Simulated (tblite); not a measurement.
Question: Write Cartesian coordinates for `[SiH2]([SiH2][SiH2]C)Cl` as optimised with GFN2-xTB.

Answer: 
```
atom  x, y, z in Å
C1    -1.8230    0.6603    0.7137
Si2   -1.4030   -0.7682   -0.4673
Si3    0.8122   -0.5640   -1.1519
Si4    2.2558    0.4315    0.3670
Cl5    1.8373   -0.2966    2.2265
H6    -1.1812    0.6420    1.5903
H7    -2.8503    0.6014    1.0607
H8    -1.6950    1.6266    0.2326
H9    -1.6629   -2.0301    0.2401
H10   -2.3581   -0.7300   -1.5855
H11    1.3544   -1.8796   -1.5327
H12    0.9240    0.2178   -2.3962
H13    2.0973    1.8832    0.4905
H14    3.6918    0.2053    0.1901
```

Orientation and origin are arbitrary. Atoms count from 1 in this order. Si3 (SiH2 silicon) is distorted tetrahedral (angles from 103.2° to 115.9°). Si2 (SiH2 silicon) is distorted tetrahedral (angles from 105.9° to 113.1°). Si4 (chlorine-bound silicon) is distorted tetrahedral (angles from 104.7° to 117.7°).

Bonds between heavy atoms (Å): C1–Si2 1.900, Si2–Si3 2.328, Si3–Si4 2.320, Si4–Cl5 2.040.

The geometry is computed with GFN2-xTB (gas phase).

Point group: C1 (no symmetry element, even within 0.4 Å). Its GFN2-xTB frequencies are all real (lowest 22 cm⁻¹). One conformer, not necessarily the lowest (C1–Si2–Si3–Si4 30°, Si2–Si3–Si4–Cl5 42°). 3 starts were optimised and ended at 0.00, 0.11 and 1.81 kcal/mol (GFN2-xTB); the lowest of these is shown.

Time: 1.9 s wall. Hardware: one thread, Arm Neoverse N1 (aarch64), shared host with 64 logical CPUs at a one-minute load of 58. These figures are those of the optimisation.
